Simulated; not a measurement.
Reactions of CH₃NOS (`NC(O)=S`).

Calculated with an electronic-structure code (gas phase, PBE0-D4/def2-TZVP geometries, no zero-point term in ΔE). CBS: MP2 limit from def2 TZ/QZ plus the TZ coupled-cluster correction, frozen cores. This one scheme is used for every species, atoms too. DFT in def2-TZVPP. No spin–orbit coupling; open shells (•) take unrestricted orbitals. Spin–orbit coupling would lower the free atoms: a little for C, O, S. One conformer a species, not always the lowest.

```tsv
reaction	CCSD(T)/CBS(def2) (kJ/mol)
`NC(O)=S` + SiH₄ → `NC([SiH3])=S` + H₂O	-8
`NC(O)=S` + CH₃NH₂ → `CNC(N)=S` + H₂O	-26
`NC(O)=S` → C• + 3 H• + N• + O• + S•	2639
`NC(O)=S` + CH₃NH₂ → `NCC(O)=S` + NH₃	23
`NC(O)=S` + H₂O → `OC(O)=S` + NH₃	?
```

Task: Fill in the missing values. (An estimate is asked.)

Result: Computed: `NC(O)=S` + H₂O → `OC(O)=S` + NH₃: +38.2 kJ/mol.

Largest T1 diagnostic: 0.018, for `NC([SiH3])=S`.

Wall-clock times of runs on species here: PBE0-D4/def2-TZVP vibrational analysis (7 runs), 0.8 s to 2.5 min each. They ran on 2 threads of various AMD EPYC, Arm Neoverse and Intel Xeon processors (where recorded). Some shared hosts; development build.
